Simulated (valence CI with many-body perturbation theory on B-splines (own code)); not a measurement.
**Level structure of Bk64+**

Computed by valence CI with perturbative core correlation (CI+MBPT): five valence electrons over a frozen Dirac-Fock core [Ar] 3d10, radial functions for each j: 9 s, 9 p, 8 d, 6 f, 3 g, 1 h, with the one-electron correlation potential Σ1 (screened to all orders), the two-electron term Σ2, the three-electron term Σ3, Breit, model QED; selected single and double excitations, second order for the rest, scaled by the run's own slope (own B-spline code, finite nucleus).

No measured spectrum was set against this ion. As an estimate, large intervals hold to a few tenths of a per cent, small ones and those within an open d or f shell to about a per cent. Among the levels kept, up to 620 cm⁻¹ of a level comes from second order outside the variational space, and about a tenth of that is noise between levels of different J, which matters for small intervals.

Levels 1 to 34 of 34, with energies above the lowest level, (4s^2 4p1/2^2 4p3/2) J=3/2. "Leading %" is the weight of the configuration and term that name the level; weights of strongly mixed levels are sums over their largest components and can fall short, so below about 35 % the name and the second component can differ from the true leading terms, or belong to a minority configuration. In the jj column 3d3/2^4 stands for four electrons in 3d with j = 3/2. Lifetimes count E1, E2, E3, M1 and M2 decay at the calculated energies, and are blank where another channel may lead or the interval is too uncertain; long ones can be off by a factor of two.

```
No.  Configuration  Term    J  E (× 10³ cm⁻¹)  Leading %  Lifetime   Second component                      Leading jj
  1         4s²4p³   ²P°  3/2            0.00         49              27 % 4s²4p³ ²D°      4s^2 4p1/2^2 4p3/2 (100 %)
  2       4s²4p²4d    ²D  3/2          1929.2         42   19.4 ps   33 % 4s²4p²4d ⁴F      4s^2 4p1/2^2 4d3/2 (100 %)
  3       4s²4p²4d    ²D  5/2          2687.6         35   1.08 ps   19 % 4s²4p²4d ⁴D       4s^2 4p1/2^2 4d5/2 (99 %)
  4         4s²4p³   ⁴S°  3/2          3267.8         55   1.62 ns    44 % 4s²4p³ ²D°      4s^2 4p1/2 4p3/2^2 (100 %)
  5         4s²4p³   ²D°  5/2          3329.4         99   4.44 ns                          4s^2 4p1/2 4p3/2^2 (99 %)
  6         4s²4p³   ²P°  1/2          3412.0         99   2.58 ns                          4s^2 4p1/2 4p3/2^2 (99 %)
  7          4s4p⁴    ⁴P  5/2          4598.9         67    851 fs      30 % 4s4p⁴ ²D       4s 4p1/2^2 4p3/2^2 (97 %)
  8          4s4p⁴    ²S  1/2          4781.7         61    354 fs      24 % 4s4p⁴ ⁴P       4s 4p1/2^2 4p3/2^2 (94 %)
  9       4s²4p²4f   ²F°  5/2          4789.3         41   1.30 ps  30 % 4s²4p²4f ⁴G°       4s^2 4p1/2^2 4f5/2 (99 %)
 10          4s4p⁴    ²P  3/2          4796.9         46    191 fs      32 % 4s4p⁴ ²D       4s 4p1/2^2 4p3/2^2 (89 %)
 11       4s²4p²4f   ²F°  7/2          5022.6         37   2.26 ps  17 % 4s²4p²4f ⁴F°       4s^2 4p1/2^2 4f7/2 (99 %)
 12       4s²4p²4d    ⁴F  5/2          5182.9         46   27.6 ps   45 % 4s²4p²4d ²F   4s^2 4p1/2 4p3/2 4d3/2 (99 %)
 13       4s²4p²4d    ⁴F  3/2          5193.9         39   1.80 ps   26 % 4s²4p²4d ⁴D   4s^2 4p1/2 4p3/2 4d3/2 (98 %)
 14       4s²4p²4d    ⁴D  1/2          5194.1         80   27.8 ps   15 % 4s²4p²4d ²P   4s^2 4p1/2 4p3/2 4d3/2 (99 %)
 15       4s²4p²4d    ²G  7/2          5249.1         55    130 ps   25 % 4s²4p²4d ²F   4s^2 4p1/2 4p3/2 4d3/2 (99 %)
 16       4s²4p²4d    ²D  5/2          5425.3         38   91.5 fs   24 % 4s²4p²4d ²F   4s^2 4p1/2 4p3/2 4d3/2 (97 %)
 17       4s²4p²4d    ²D  3/2          5452.9         35   63.8 fs   26 % 4s²4p²4d ²P   4s^2 4p1/2 4p3/2 4d3/2 (91 %)
 18       4s²4p²4d    ²P  1/2          5461.7         39   80.3 fs   33 % 4s²4p²4d ⁴P   4s^2 4p1/2 4p3/2 4d3/2 (95 %)
 19       4s²4p²4d    ⁴D  7/2          5850.0         48    361 ps   36 % 4s²4p²4d ⁴F  4s^2 4p1/2 4p3/2 4d5/2 (100 %)
 20       4s²4p²4d    ²G  9/2          5921.7         64   14.3 ns   35 % 4s²4p²4d ⁴F  4s^2 4p1/2 4p3/2 4d5/2 (100 %)
 21       4s²4p²4d    ²P  3/2          5933.6         47   1.45 ps   23 % 4s²4p²4d ⁴P   4s^2 4p1/2 4p3/2 4d5/2 (98 %)
 22       4s²4p²4d    ²F  5/2          5956.5         38   1.52 ps   26 % 4s²4p²4d ²D   4s^2 4p1/2 4p3/2 4d5/2 (98 %)
 23       4s²4p²4d    ⁴P  5/2          6069.0         40    451 fs   38 % 4s²4p²4d ²D   4s^2 4p1/2 4p3/2 4d5/2 (97 %)
 24       4s²4p²4d    ²F  7/2          6087.4         66    580 fs   17 % 4s²4p²4d ⁴F   4s^2 4p1/2 4p3/2 4d5/2 (98 %)
 25       4s²4p²4d    ²D  3/2          6118.1         60    854 fs   22 % 4s²4p²4d ²P   4s^2 4p1/2 4p3/2 4d5/2 (99 %)
 26       4s²4p²4d    ²P  1/2          6134.2         55    684 fs   37 % 4s²4p²4d ²S   4s^2 4p1/2 4p3/2 4d5/2 (98 %)
 27        4s4p³4d   ⁴D°  5/2          6502.9         29   8.52 ps   17 % 4s4p³4d ⁶D°   4s 4p1/2^2 4p3/2 4d3/2 (98 %)
 28        4s4p³4d   ⁴D°  3/2          6510.0         29   3.31 ps   21 % 4s4p³4d ⁶D°   4s 4p1/2^2 4p3/2 4d3/2 (98 %)
 29        4s4p³4d   ⁴P°  1/2          6514.0         47   10.6 ps   26 % 4s4p³4d ⁶D°   4s 4p1/2^2 4p3/2 4d3/2 (98 %)
 30        4s4p³4d   ²F°  7/2          6567.7         24   8.31 ps   23 % 4s4p³4d ⁴F°   4s 4p1/2^2 4p3/2 4d3/2 (96 %)
 31        4s4p³4d   ²D°  3/2          6675.0         20    407 fs   11 % 4s4p³4d ⁴D°   4s 4p1/2^2 4p3/2 4d3/2 (78 %)
 32         4s²4p³   ²P°  3/2          6693.4         43   2.29 ps    23 % 4s²4p³ ²D°             4s^2 4p3/2^3 (84 %)
 33        4s4p³4d   ²F°  5/2          6739.5         35    171 fs   21 % 4s4p³4d ⁴G°   4s 4p1/2^2 4p3/2 4d3/2 (95 %)
 34        4s4p³4d   ⁴D°  1/2          6745.7         45    212 fs   29 % 4s4p³4d ²P°   4s 4p1/2^2 4p3/2 4d3/2 (95 %)
```

Where two levels of one J and parity lie close, their mixing, g and order are uncertain.

The ionisation energy to 4s²4p² ³P0 of the next ion comes out as 4446.8 eV (NIST: 4445 ± 24 eV (theoretical)). All 34 levels together are meant to be complete up to 6942.0 × 10³ cm⁻¹.

Timing: the run behind this needed 71 s (wall time) on one thread of Arm Neoverse V1. The host was shared with other jobs.
